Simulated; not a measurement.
Rf4+, configuration [Rn] 5f14. All-electron calculation, non-relativistic Kohn-Sham, exchange-only LDA, spin-polarised, spherical densities, point nucleus; relativity is left out, which matters for an element this heavy. Program: a radial shooting solver on a logarithmic mesh with Libxc functionals.

Unscreened Slater integrals over Kohn-Sham orbitals (eV). They are taken over the spin-up orbitals.

| integral | value |
|---|---|
| F0(6p,6p) | 16.037 |
| F2(6p,6p) | 8.8450 |
| F0(6p,5f) | 18.997 |
| F2(6p,5f) | 7.2502 |
| G2(6p,5f) | 3.4243 |
| G4(6p,5f) | 2.7154 |
| F0(6p,6s) | 16.782 |
| G1(6p,6s) | 11.655 |
| F0(6p,5d) | 19.722 |
| F2(6p,5d) | 6.0259 |
| G1(6p,5d) | 1.4563 |
| G3(6p,5d) | 1.4686 |
| F0(5f,5f) | 28.068 |
| F2(5f,5f) | 14.137 |
| F4(5f,5f) | 9.3307 |
| F6(5f,5f) | 6.8934 |
| F0(5f,6s) | 20.500 |
| G3(5f,6s) | 3.8545 |
| F0(5f,5d) | 31.080 |
| F2(5f,5d) | 15.568 |
| F4(5f,5d) | 10.313 |
| G1(5f,5d) | 19.210 |
| G3(5f,5d) | 12.011 |
| G5(5f,5d) | 8.6232 |
| F0(6s,6s) | 17.676 |
| F0(6s,5d) | 21.424 |
| G2(6s,5d) | 2.0258 |
| F0(5d,5d) | 35.250 |
| F2(5d,5d) | 18.634 |
| F4(5d,5d) | 12.742 |

Time and hardware: the run behind this took 0.26 s of wall time on one thread (processor not recorded).
